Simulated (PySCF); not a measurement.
C$_{3}$H$_{12}$AlN, charge +1, doublet, geometry from GFN2-xTB (such geometries of metal compounds can be far from the true shape) (a state made from the parent by changing its charge; the spin is typed, not shown lowest); HF/6-31G in PySCF.

The PySCF input:
```python
from pyscf import gto, scf

mol = gto.Mole()
mol.atom = '''
    Al    0.71248007    1.09016912    0.91644691
    H     2.25969373    0.82567923    0.69263644
    H     0.18420506    2.47416830    0.33101373
    H     0.20126794    0.75331462    2.37901565
    C     0.26072494    0.00591586   -1.57664093
    N    -0.16411570   -0.30628281   -0.21346564
    C    -1.59599639   -0.05935777   -0.05550945
    C     0.19271918   -1.67193856    0.16349166
    H    -0.30176675   -0.56899093   -2.31660251
    H     1.32460460   -0.21096976   -1.69326515
    H     0.10069949    1.07303420   -1.77269646
    H    -1.90952416   -0.32466659    0.95631666
    H    -2.18661000   -0.63525319   -0.77243197
    H    -1.80159568    1.00615841   -0.21422831
    H    -0.30454576   -2.40619877   -0.47498717
    H     1.27265874   -1.80702686    0.07768064
    H    -0.09720463   -1.85518484    1.19995045
'''
mol.basis = '6-31g'
mol.charge = 1
mol.spin = 1
mol.verbose = 4
mol.symmetry = True
mol.build()

mf = scf.UHF(mol)
mf.kernel()
mf.analyze()
```

Problem. What does PySCF print? Leave out banner, timings and long lists.

Solution. 
```
PySCF version 2.14.0

[INPUT] verbose = 4
[INPUT] num. atoms = 17
[INPUT] num. electrons = 49
[INPUT] charge = 1
[INPUT] spin (= nelec alpha-beta = 2S) = 1
[INPUT] symmetry True subgroup None
[INPUT] Mole.unit = angstrom
[INPUT] Symbol           X                Y                Z      unit          X                Y                Z       unit  Magmom
[...]
nuclear repulsion = 255.783086753564
point group symmetry = Cs
symmetry origin: [-1.13383554e-09 -4.15739720e-09  1.13383567e-09]
symmetry axis x: [ 0.47960789 -0.67860774  0.55629831]
symmetry axis y: [-0.41477645 -0.73399765 -0.53778058]
symmetry axis z: [ 0.77326372  0.02718437 -0.63350157]
num. orbitals of irrep A' = 47
num. orbitals of irrep A" = 26
number of shells = 51
number of NR pGTOs = 182
number of NR cGTOs = 73
basis = 6-31g
ecp = {}

******** <class 'pyscf.scf.uhf_symm.SymAdaptedUHF'> ********
method = SymAdaptedUHF
initial guess = minao
damping factor = 0
level_shift factor = 0
DIIS = <class 'pyscf.scf.diis.CDIIS'>
diis_start_cycle = 1
diis_space = 8
diis_damp = 0
SCF conv_tol = 1e-09
SCF conv_tol_grad = None
SCF max_cycles = 50
direct_scf = True
direct_scf_tol = 1e-13
number electrons alpha = 25  beta = 24
Freeze 0 electrons in irreps []
    49 free electrons in irreps A' A"
Set gradient conv threshold to 3.16228e-05
init E= -417.457025311941

cycle= 1 E= -416.257821898594  delta_E=  1.2  |g|= 0.504  |ddm|= 2.24
cycle= 2 E= -416.376989578269  delta_E= -0.119  |g|= 0.36  |ddm|= 0.96
cycle= 3 E= -416.436960996955  delta_E= -0.06  |g|= 0.0561  |ddm|= 0.298
cycle= 4 E= -416.441467781764  delta_E= -0.00451  |g|= 0.0274  |ddm|= 0.108
cycle= 5 E= -416.443080150371  delta_E= -0.00161  |g|= 0.018  |ddm|= 0.0545
cycle= 6 E= -416.445044878986  delta_E= -0.00196  |g|= 0.0172  |ddm|= 0.0852
cycle= 7 E= -416.445376596378  delta_E= -0.000332  |g|= 0.0177  |ddm|= 0.0137
cycle= 8 E= -416.443063534264  delta_E= 0.00231  |g|= 0.0119  |ddm|= 0.125
cycle= 9 E= -416.441765523852  delta_E= 0.0013  |g|= 0.01  |ddm|= 0.144
cycle= 10 E= -416.441370538254  delta_E= 0.000395  |g|= 0.0103  |ddm|= 0.074
cycle= 11 E= -416.441429450887  delta_E= -5.89e-05  |g|= 0.0108  |ddm|= 0.0167
cycle= 12 E= -416.441603191251  delta_E= -0.000174  |g|= 0.00936  |ddm|= 0.0285
cycle= 13 E= -416.441607863883  delta_E= -4.67e-06  |g|= 0.00875  |ddm|= 0.01
cycle= 14 E= -416.441585769309  delta_E= 2.21e-05  |g|= 0.00868  |ddm|= 0.0051
cycle= 15 E= -416.441689534254  delta_E= -0.000104  |g|= 0.00846  |ddm|= 0.0198
cycle= 16 E= -416.442027031372  delta_E= -0.000337  |g|= 0.00553  |ddm|= 0.0488
cycle= 17 E= -416.442308192757  delta_E= -0.000281  |g|= 0.00532  |ddm|= 0.0349
cycle= 18 E= -416.442248597099  delta_E= 5.96e-05  |g|= 0.00514  |ddm|= 0.00684
cycle= 19 E= -416.441524965232  delta_E= 0.000724  |g|= 0.00459  |ddm|= 0.114
cycle= 20 E= -416.441345892219  delta_E= 0.000179  |g|= 0.00454  |ddm|= 0.0408
cycle= 21 E= -416.441254746311  delta_E= 9.11e-05  |g|= 0.00471  |ddm|= 0.0214
cycle= 22 E= -416.442449263562  delta_E= -0.00119  |g|= 0.0113  |ddm|= 0.208
cycle= 23 E= -416.441363399453  delta_E= 0.00109  |g|= 0.00726  |ddm|= 0.179
cycle= 24 E= -416.44129951974  delta_E= 6.39e-05  |g|= 0.00741  |ddm|= 0.0151
cycle= 25 E= -416.44139904371  delta_E= -9.95e-05  |g|= 0.00722  |ddm|= 0.0239
cycle= 26 E= -416.441370324171  delta_E= 2.87e-05  |g|= 0.00704  |ddm|= 0.00768
cycle= 27 E= -416.441383233113  delta_E= -1.29e-05  |g|= 0.00695  |ddm|= 0.00274
cycle= 28 E= -416.441461108246  delta_E= -7.79e-05  |g|= 0.00678  |ddm|= 0.0172
cycle= 29 E= -416.441342940237  delta_E= 0.000118  |g|= 0.00678  |ddm|= 0.0274
cycle= 30 E= -416.441840691739  delta_E= -0.000498  |g|= 0.00808  |ddm|= 0.102
cycle= 31 E= -416.442066694818  delta_E= -0.000226  |g|= 0.00893  |ddm|= 0.0353
cycle= 32 E= -416.441344732413  delta_E= 0.000722  |g|= 0.00631  |ddm|= 0.137
cycle= 33 E= -416.441158288934  delta_E= 0.000186  |g|= 0.00712  |ddm|= 0.0433
cycle= 34 E= -416.441483180466  delta_E= -0.000325  |g|= 0.00684  |ddm|= 0.077
cycle= 35 E= -416.441483689552  delta_E= -5.09e-07  |g|= 0.0068  |ddm|= 0.00167
cycle= 36 E= -416.441335258041  delta_E= 0.000148  |g|= 0.00723  |ddm|= 0.0328
cycle= 37 E= -416.441377495923  delta_E= -4.22e-05  |g|= 0.00678  |ddm|= 0.00897
cycle= 38 E= -416.441461749031  delta_E= -8.43e-05  |g|= 0.00684  |ddm|= 0.0197
cycle= 39 E= -416.441624020563  delta_E= -0.000162  |g|= 0.0073  |ddm|= 0.035
cycle= 40 E= -416.441413741878  delta_E= 0.00021  |g|= 0.00605  |ddm|= 0.0476
cycle= 41 E= -416.441843250342  delta_E= -0.00043  |g|= 0.00901  |ddm|= 0.0907
cycle= 42 E= -416.441377661933  delta_E= 0.000466  |g|= 0.00625  |ddm|= 0.0997
cycle= 43 E= -416.441445009752  delta_E= -6.73e-05  |g|= 0.00648  |ddm|= 0.0174
cycle= 44 E= -416.441079219599  delta_E= 0.000366  |g|= 0.00731  |ddm|= 0.0844
cycle= 45 E= -416.441598086128  delta_E= -0.000519  |g|= 0.00677  |ddm|= 0.117
cycle= 46 E= -416.441685513626  delta_E= -8.74e-05  |g|= 0.00717  |ddm|= 0.0175
cycle= 47 E= -416.441891001365  delta_E= -0.000205  |g|= 0.00824  |ddm|= 0.0367
cycle= 48 E= -416.441638011102  delta_E= 0.000253  |g|= 0.00753  |ddm|= 0.0442
cycle= 49 E= -416.441555801965  delta_E= 8.22e-05  |g|= 0.00748  |ddm|= 0.0166
cycle= 50 E= -416.441541422634  delta_E= 1.44e-05  |g|= 0.00729  |ddm|= 0.00394
SCF not converged.
SCF energy = -416.441541422634 after 50 cycles  <S^2> = 0.7861682  2S+1 = 2.035847
**** SCF Summaries ****
Total Energy =                        -416.441541422634259
Nuclear Repulsion Energy =             255.783086753563879
One-electron Energy =                -1068.143639899243226
Two-electron Energy =                  395.919011723045116
Two-electron Coulomb Energy =          440.159330413448288
DFT Exchange-Correlation Energy =      -44.240318690403171
Wave-function symmetry = A'
alpha occupancy for each irrep:     A'   A"
                                    17    8
beta  occupancy for each irrep:     A'   A"
                                    16    8
**** MO energy ****
[...]
alpha MO #64 (A' #41), energy= 1.0489671780552 occ= 0
alpha MO #65 (A' #42), energy= 1.08315792830235 occ= 0
alpha MO #66 (A" #24), energy= 1.08421129320414 occ= 0
alpha MO #67 (A' #43), energy= 1.09631411381275 occ= 0
alpha MO #68 (A" #25), energy= 1.19054495968652 occ= 0
alpha MO #69 (A' #44), energy= 1.21293948242219 occ= 0
alpha MO #70 (A' #45), energy= 1.27335838874966 occ= 0
alpha MO #71 (A' #46), energy= 1.46805093139539 occ= 0
alpha MO #72 (A" #26), energy= 1.47923292968981 occ= 0
alpha MO #73 (A' #47), energy= 1.70339350107477 occ= 0
beta  MO #1 (A' #1), energy= -58.6237932113266 occ= 1
beta  MO #2 (A' #2), energy= -15.933023790259 occ= 1
beta  MO #3 (A" #1), energy= -11.4988617073845 occ= 1
beta  MO #4 (A' #3), energy= -11.4988399426626 occ= 1
beta  MO #5 (A' #4), energy= -11.4950142026504 occ= 1
beta  MO #6 (A' #5), energy= -5.05786457879486 occ= 1
beta  MO #7 (A' #6), energy= -3.37060564028336 occ= 1
beta  MO #8 (A" #2), energy= -3.36994238374737 occ= 1
beta  MO #9 (A' #7), energy= -3.36740802115384 occ= 1
beta  MO #10 (A' #8), energy= -1.53111611991418 occ= 1
beta  MO #11 (A' #9), energy= -1.22723592831878 occ= 1
beta  MO #12 (A" #3), energy= -1.22691358982427 occ= 1
beta  MO #13 (A' #10), energy= -1.05463097525042 occ= 1
beta  MO #14 (A' #11), energy= -0.906411331575299 occ= 1
beta  MO #15 (A" #4), energy= -0.902535492694141 occ= 1
beta  MO #16 (A' #12), energy= -0.89948389903394 occ= 1
beta  MO #17 (A' #13), energy= -0.795203300707067 occ= 1
beta  MO #18 (A" #5), energy= -0.791734690088848 occ= 1
beta  MO #19 (A" #6), energy= -0.760457411617203 occ= 1
beta  MO #20 (A' #14), energy= -0.759514804465329 occ= 1
beta  MO #21 (A" #7), energy= -0.757895892603824 occ= 1
beta  MO #22 (A' #15), energy= -0.696757462739957 occ= 1
beta  MO #23 (A' #16), energy= -0.560523238718931 occ= 1
beta  MO #24 (A" #8), energy= -0.539420004838882 occ= 1
beta  MO #25 (A' #17), energy= -0.317213700155507 occ= 0
beta  MO #26 (A' #18), energy= -0.0262783874424763 occ= 0
beta  MO #27 (A' #19), energy= 0.0318510245712775 occ= 0
beta  MO #28 (A' #20), energy= 0.0407744904962668 occ= 0
beta  MO #29 (A" #9), energy= 0.041249731815822 occ= 0
beta  MO #30 (A' #21), energy= 0.0741363693968071 occ= 0
beta  MO #31 (A" #10), energy= 0.081198306526765 occ= 0
beta  MO #32 (A' #22), energy= 0.0823500052228845 occ= 0
beta  MO #33 (A' #23), energy= 0.0990844565313127 occ= 0
beta  MO #34 (A" #11), energy= 0.107538452453302 occ= 0
beta  MO #35 (A' #24), energy= 0.114822814110952 occ= 0
beta  MO #36 (A' #25), energy= 0.134224664595246 occ= 0
beta  MO #37 (A" #12), energy= 0.139122159603029 occ= 0
beta  MO #38 (A' #26), energy= 0.15587962211247 occ= 0
beta  MO #39 (A" #13), energy= 0.170918626029997 occ= 0
beta  MO #40 (A' #27), energy= 0.173467652671046 occ= 0
beta  MO #41 (A" #14), energy= 0.179142104073447 occ= 0
beta  MO #42 (A' #28), energy= 0.183281298434383 occ= 0
beta  MO #43 (A' #29), energy= 0.216487633899615 occ= 0
beta  MO #44 (A" #15), energy= 0.224544367974937 occ= 0
beta  MO #45 (A' #30), energy= 0.322302237576155 occ= 0
beta  MO #46 (A' #31), energy= 0.512232758758017 occ= 0
beta  MO #47 (A" #16), energy= 0.517404150932898 occ= 0
beta  MO #48 (A' #32), energy= 0.601244644489905 occ= 0
beta  MO #49 (A" #17), energy= 0.612209309337271 occ= 0
beta  MO #50 (A' #33), energy= 0.621562001384222 occ= 0
beta  MO #51 (A' #34), energy= 0.707281494494704 occ= 0
beta  MO #52 (A' #35), energy= 0.762604381622544 occ= 0
beta  MO #53 (A" #18), energy= 0.765944761396033 occ= 0
beta  MO #54 (A" #19), energy= 0.846153647743772 occ= 0
beta  MO #55 (A' #36), energy= 0.847262023163567 occ= 0
beta  MO #56 (A" #20), energy= 0.869962903041304 occ= 0
beta  MO #57 (A' #37), energy= 0.881899211505464 occ= 0
beta  MO #58 (A' #38), energy= 0.992083998094126 occ= 0
beta  MO #59 (A' #39), energy= 1.0076476926356 occ= 0
beta  MO #60 (A" #21), energy= 1.00870093571221 occ= 0
beta  MO #61 (A" #22), energy= 1.0172744503236 occ= 0
beta  MO #62 (A' #40), energy= 1.04210394415757 occ= 0
beta  MO #63 (A" #23), energy= 1.04978904338116 occ= 0
beta  MO #64 (A' #41), energy= 1.05166777714311 occ= 0
beta  MO #65 (A" #24), energy= 1.09030894583933 occ= 0
beta  MO #66 (A' #42), energy= 1.09036954665014 occ= 0
beta  MO #67 (A' #43), energy= 1.10467816605507 occ= 0
beta  MO #68 (A" #25), energy= 1.21325766202321 occ= 0
beta  MO #69 (A' #44), energy= 1.2194436180506 occ= 0
beta  MO #70 (A' #45), energy= 1.29789686271457 occ= 0
beta  MO #71 (A' #46), energy= 1.47039830912898 occ= 0
beta  MO #72 (A" #26), energy= 1.481652345208 occ= 0
beta  MO #73 (A' #47), energy= 1.72586776579489 occ= 0
 ** Mulliken pop alpha/beta on meta-lowdin orthogonal AOs **
 ** Mulliken pop       alpha | beta **
In total            25.00000 | 24.00000
 ** Mulliken atomic charges   ( Nelec_alpha | Nelec_beta ) **
charge of  0Al =      0.31825  (     6.30905      6.37269 )
charge of  1H =     -0.08745  (     0.61718      0.47026 )
charge of  2H =     -0.14035  (     0.56590      0.57445 )
charge of  3H =     -0.08745  (     0.61718      0.47026 )
charge of  4C =     -0.20723  (     3.08191      3.12532 )
charge of  5N =      0.07491  (     3.82726      3.09783 )
charge of  6C =     -0.20723  (     3.08191      3.12532 )
charge of  7C =     -0.20112  (     3.07437      3.12674 )
charge of  8H =      0.17608  (     0.43766      0.38626 )
charge of  9H =      0.16869  (     0.41825      0.41306 )
charge of  10H =      0.17529  (     0.41736      0.40734 )
charge of  11H =      0.16869  (     0.41825      0.41306 )
charge of  12H =      0.17608  (     0.43766      0.38626 )
charge of  13H =      0.17529  (     0.41736      0.40734 )
charge of  14H =      0.16816  (     0.43609      0.39576 )
charge of  15H =      0.16469  (     0.42128      0.41402 )
charge of  16H =      0.16469  (     0.42128      0.41402 )

WARN: System has nonzero charge 1; the dipole moment is origin-dependent.
Location of origin: [0. 0. 0.]

Dipole moment(X, Y, Z, Debye): -2.32853, -4.03415, -3.01536
```

The run did not converge; its last values are not results.
